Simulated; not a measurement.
The numbers below are computed, except where a source is named.
The lead ion Pb2+, configuration [Xe] 4f14 5d9.5 6s2 6p0.5 (fractional occupations, a model configuration).

Level of theory: Dirac Kohn-Sham, BLYP, spin-unpolarised, spherical densities, point nucleus; open shells fill j = l - 1/2 first (a radial shooting solver on a logarithmic mesh with Libxc functionals).

Energy parts (hartree):
total: -20928.5706
kinetic: 24372.8381
electron-nucleus: -52925.4416
Hartree: 8014.7502
exchange-correlation: -390.7173

Orbitals (lengths in bohr, moments of r in powers of bohr; <r^-3> diverges for s and p1/2):
orbital,occ.,eigenvalue (hartree),<1/r>,<r^-3>,<r^4>,<r>
1s1/2,2,-3234.281,101.5,-,3.531e-07,0.01604
2s1/2,2,-578.5678,25.08,-,0.00005063,0.06689
2p1/2,2,-555.5907,25.01,-,0.00002986,0.05487
2p3/2,4,-475.0889,19.97,23390,0.00004819,0.06379
3s1/2,2,-139.4050,9.194,-,0.001829,0.1739
3p1/2,2,-129.0505,9.101,-,0.001585,0.1644
3p3/2,4,-111.0893,7.780,5523,0.002253,0.1807
3d3/2,4,-94.09477,7.681,969.5,0.001477,0.1570
3d5/2,6,-90.27336,7.387,791.3,0.001640,0.1619
4s1/2,2,-32.10481,3.904,-,0.04008,0.3841
4p1/2,2,-27.62636,3.793,-,0.04229,0.3853
4p3/2,4,-23.22822,3.336,1358,0.05923,0.4199
4d3/2,4,-15.94125,3.139,216.3,0.06838,0.4246
4d5/2,6,-15.12072,3.036,172.4,0.07557,0.4357
5s1/2,2,-5.99401,1.623,-,0.9555,0.8529
4f5/2,6,-5.68645,2.696,37.89,0.1158,0.4508
4f7/2,8,-5.50148,2.656,35.89,0.1224,0.4571
5p1/2,2,-4.46328,1.501,-,1.294,0.9107
5p3/2,4,-3.63523,1.333,251.9,1.906,1.002
5d3/2,4,-1.51943,1.047,26.65,5.580,1.255
5d5/2,5.5,-1.42107,1.008,20.66,6.452,1.299
6s1/2,2,-1.04763,0.5970,-,40.20,2.154
6p1/2,0.5,-0.72522,0.4980,-,81.74,2.550
6p3/2,0,-0.63842,0.4461,26.19,119.8,2.816

The highest occupied level is 6p1/2 at -19.734 eV. Summed over all electrons, <r^2> = 47.86 bohr^2, which gives a Langevin (diamagnetic) susceptibility term of -37.9 x 10^-6 cm^3/mol. The density falls to 0.001 e/bohr^3 at r = 3.82 bohr.

Timing: the run behind this needed 0.16 s of wall time on one thread (processor not recorded).
